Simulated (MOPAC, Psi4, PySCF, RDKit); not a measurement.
Torsional profile of C6H7NOSi, SMILES c1ccoc1[SiH2]CC#N. Scanned: dihedral C2–C3–Si4–C5; all other coordinates were relaxed at GFN2-xTB. Points at φ and −φ are mirror images. Heavy atoms are numbered in the order of the SMILES N#CC[SiH2]c1ccco1, hydrogens after them in the order of the atoms that carry them; the mirror image has the same energies with the sign of each dihedral reversed.

Computed with: RMP2/6-31G* = restricted MP2 (frozen core)/6-31G*, spherical d // GFN2-xTB run with PySCF 2.14.0; MMFF94 // GFN2-xTB (RDKit); PM3, restricted, heats of formation // GFN2-xTB (MOPAC); PBE-D3(BJ)/def2-SVP // GFN2-xTB (Psi4).

Energies relative to the lowest point of each profile, in kcal/mol; the last columns give the difference from PBE-D3(BJ):

| φ / ° | RMP2/6-31G* | MMFF94 | PM3 | PBE-D3(BJ)/def2-SVP | RMP2/6-31G* − PBE-D3(BJ)/def2-SVP | MMFF94 − PBE-D3(BJ)/def2-SVP | PM3 − PBE-D3(BJ)/def2-SVP |
|---|---|---|---|---|---|---|---|
| -160 | 1.3 | 0.6 | 0.1 | 1.4 | -0.1 | -0.8 | -1.3 |
| -140 | 2.2 | 1.9 | 0.4 | 2.3 | -0.1 | -0.5 | -2.0 |
| -120 | 2.7 | 2.2 | 0.4 | 2.7 | -0.1 | -0.6 | -2.3 |
| -100 | 2.1 | 1.3 | 0.3 | 2.0 | 0.0 | -0.7 | -1.7 |
| -80 | 0.8 | 0.1 | 0.2 | 0.8 | 0.0 | -0.7 | -0.7 |
| -60 | 0.0 | 0.1 | 0.4 | 0.0 | 0.0 | 0.1 | 0.4 |
| -40 | 0.6 | 1.8 | 1.2 | 0.5 | 0.1 | 1.3 | 0.7 |
| -20 | 1.5 | 4.0 | 2.2 | 1.2 | 0.3 | 2.8 | 1.0 |
| 0 | 2.1 | 4.8 | 2.5 | 1.8 | 0.3 | 3.0 | 0.7 |
| 20 | 1.5 | 4.0 | 2.2 | 1.2 | 0.3 | 2.8 | 1.0 |
| 40 | 0.6 | 1.8 | 1.2 | 0.5 | 0.1 | 1.3 | 0.7 |
| 60 | 0.0 | 0.1 | 0.4 | 0.0 | 0.0 | 0.1 | 0.4 |
| 80 | 0.8 | 0.1 | 0.2 | 0.8 | 0.0 | -0.7 | -0.7 |
| 100 | 2.1 | 1.3 | 0.3 | 2.0 | 0.0 | -0.7 | -1.7 |
| 120 | 2.7 | 2.2 | 0.4 | 2.7 | -0.1 | -0.6 | -2.3 |
| 140 | 2.2 | 1.9 | 0.4 | 2.3 | -0.1 | -0.5 | -2.0 |
| 160 | 1.3 | 0.6 | 0.1 | 1.4 | -0.1 | -0.8 | -1.3 |
| 180 | 0.9 | 0.0 | 0.0 | 0.9 | 0.0 | -0.9 | -0.9 |

RMP2/6-31G* is furthest from PBE-D3(BJ)/def2-SVP at 0 (0.3 kcal/mol, above); its mean absolute difference over the points is 0.1 kcal/mol.

MMFF94 is furthest from PBE-D3(BJ)/def2-SVP at 0 (3.0 kcal/mol, above); its mean absolute difference over the points is 1.1 kcal/mol.

PM3 is furthest from PBE-D3(BJ)/def2-SVP at -120 (-2.3 kcal/mol, below); its mean absolute difference over the points is 1.2 kcal/mol.

MMFF94 has few fitted parameters for silicon.
